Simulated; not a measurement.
All-electron atom: Fm+ in [Rn] 5f12 7s1.

Method: scalar-relativistic Kohn-Sham, r2SCAN, spin-polarised, spherical densities, finite nucleus; open shells are filled with parallel spins first (spin-orbit coupling, left out, can overturn this in heavy ions); meta-GGA in the generalised Kohn-Sham scheme; Fermi nuclear charge, rms radius 5.89 fm (estimated from 0.836 A^(1/3) + 0.57 fm); computed with a radial shooting solver on a logarithmic mesh with Libxc functionals.

Energy parts (eV):
part                       energy
total                  -944144.85
kinetic                1153656.95
electron-nucleus      -2429552.18
Hartree                 346728.29
exchange-correlation    -14977.91

Orbitals (lengths in bohr, moments of r in powers of bohr; r(max) is where P^2 peaks):
| orbital | occ. | eigenvalue (eV) | r(max) | <r^2> | <1/r> |
|---|---|---|---|---|---|
| 1s up | 1 | -142717.6 | 0.006917 | 0.0002050 | 143.7 |
| 1s down | 1 | -142717.6 | 0.006917 | 0.0002050 | 143.7 |
| 2s up | 1 | -27622.66 | 0.04224 | 0.003025 | 33.97 |
| 2s down | 1 | -27622.65 | 0.04224 | 0.003025 | 33.97 |
| 2p up | 3 | -22202.08 | 0.03707 | 0.002845 | 26.92 |
| 2p down | 3 | -22202.07 | 0.03707 | 0.002845 | 26.92 |
| 3s up | 1 | -7176.238 | 0.1203 | 0.01941 | 12.41 |
| 3s down | 1 | -7175.826 | 0.1203 | 0.01941 | 12.42 |
| 3p up | 3 | -5695.700 | 0.1252 | 0.02160 | 10.46 |
| 3p down | 3 | -5695.259 | 0.1252 | 0.02160 | 10.46 |
| 3d up | 5 | -4569.762 | 0.1029 | 0.01816 | 9.591 |
| 3d down | 5 | -4569.422 | 0.1029 | 0.01816 | 9.591 |
| 4s up | 1 | -1926.668 | 0.2669 | 0.08797 | 5.436 |
| 4s down | 1 | -1926.474 | 0.2669 | 0.08798 | 5.435 |
| 4p up | 3 | -1443.449 | 0.2892 | 0.1051 | 4.674 |
| 4p down | 3 | -1443.331 | 0.2892 | 0.1051 | 4.673 |
| 4d up | 5 | -1012.249 | 0.2917 | 0.1138 | 4.212 |
| 4d down | 5 | -1012.095 | 0.2917 | 0.1138 | 4.211 |
| 4f up | 7 | -576.9271 | 0.2500 | 0.1078 | 3.868 |
| 4f down | 7 | -576.5877 | 0.2501 | 0.1078 | 3.868 |
| 5s up | 1 | -448.2954 | 0.5446 | 0.3619 | 2.499 |
| 5s down | 1 | -447.2141 | 0.5442 | 0.3611 | 2.503 |
| 5p up | 3 | -294.5519 | 0.6092 | 0.4664 | 2.126 |
| 5p down | 3 | -293.0648 | 0.6086 | 0.4653 | 2.130 |
| 5d up | 5 | -146.8178 | 0.6783 | 0.6290 | 1.789 |
| 5d down | 5 | -145.0652 | 0.6775 | 0.6283 | 1.792 |
| 5f up | 7 | -12.5591 | 0.8230 | 1.526 | 1.218 |
| 5f down | 5 | -10.9397 | 0.8235 | 1.569 | 1.209 |
| 6s up | 1 | -68.5707 | 1.143 | 1.764 | 1.060 |
| 6s down | 1 | -67.2837 | 1.146 | 1.781 | 1.053 |
| 6p up | 3 | -32.9660 | 1.394 | 2.899 | 0.8080 |
| 6p down | 3 | -32.1072 | 1.400 | 2.896 | 0.8046 |
| 7s up | 1 | -10.0333 | 3.074 | 13.75 | 0.3536 |
| 7s down | 0 | -8.2924 | 3.082 | 15.00 | 0.3477 |

The highest occupied level is 7s up at -10.033 eV. The density falls to 0.001 e/bohr^3 at r = 4.37 bohr. The electron density at the nucleus is 1.368e+07 e/bohr^3 (large components only). The spin density at the nucleus is 322.9 e/bohr^3 (1s 1.5, 2s -0.5, 3s -16.6, 4s 21.7, 5s -58.1, 6s 54.8, 7s 320.1). For comparison, the ionisation energy in NIST's Atomic Spectra Database is 12.4 eV (semi-empirical). In exact Kohn-Sham theory the highest level is minus the ionisation energy, but local and semilocal functionals leave it too shallow, through self-interaction and a potential that decays too fast; potentials with the right tail come closer.

Run time: the run behind this took 0.32 s (wall time) on one thread (processor not recorded).
